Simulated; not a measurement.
Reactions of `FCN[SiH2][SiH3]`.

Program: an electronic-structure code. Geometries: PBE0-D4/def2-TZVP. ΔE: electronic, gas phase. CBS: MP2 limit from def2 TZ/QZ plus the TZ coupled-cluster correction, frozen cores. This one scheme is used for every species, atoms too. Open shells (•) are unrestricted, without spin–orbit coupling. Spin–orbit coupling would lower the free atoms: a little for C, F, Si. For Se outer-core shells are correlated without core-valence functions, so the limit isn't a true one: a few kJ/mol of doubt a bond, and 10 to 20 or more in all where bonds break to atoms. Scalar relativity is left out up to krypton. One conformer a species, not always the lowest.

(1) Order these by ΔE at CCSD(T)/CBS, lowest first. (Estimate.)
A. `FCN[SiH2][SiH3]` → `F[SiH2]NC[SiH3]`
B. `FCN[SiH2][SiH3]` + `FC1NCO1` → `FC1OCN1[SiH3]` + `FCN[SiH3]`
C. `FCN[SiH2][SiH3]` + H₂ → `CN[SiH2][SiH3]` + H–F
D. `FCN[SiH2][SiH3]` → C• + F• + 8 H• + N• + 2 Si•
E. `FCN[SiH2][SiH3]` + H₂Se → `[SiH3][SiH2][SeH]` + `NCF`
F. `FCN[SiH2][SiH3]` + HCl → `FCN[SiH2]Cl` + SiH₄
G. `FCN[SiH2][SiH3]` + `[SiH3][SiH]1BC1` → `[SiH3]B1C[SiH]1[SiH3]` + `FCN[SiH3]`

Largest T1 diagnostic: 0.015, for `[SiH3]B1C[SiH]1[SiH3]`.

Results:

(1) A (-189.6 kJ/mol), F (-110.6 kJ/mol), C (-67.2 kJ/mol), B (-50.9 kJ/mol), E (-28.2 kJ/mol), G (-6.8 kJ/mol), D (+4309.7 kJ/mol).

Wall-clock times of runs on species here (2 to 14 atoms): PBE0-D4/def2-TZVP relaxation (16 runs), 0.15 to 89 s each; PBE0-D4/def2-TZVP vibrational analysis (12 runs), 0.15 s to 3 min each. They ran on 2 to 4 threads of various AMD EPYC, Arm Neoverse and Intel Xeon processors (where recorded). Some hosts were shared with other jobs. The program was a development build.
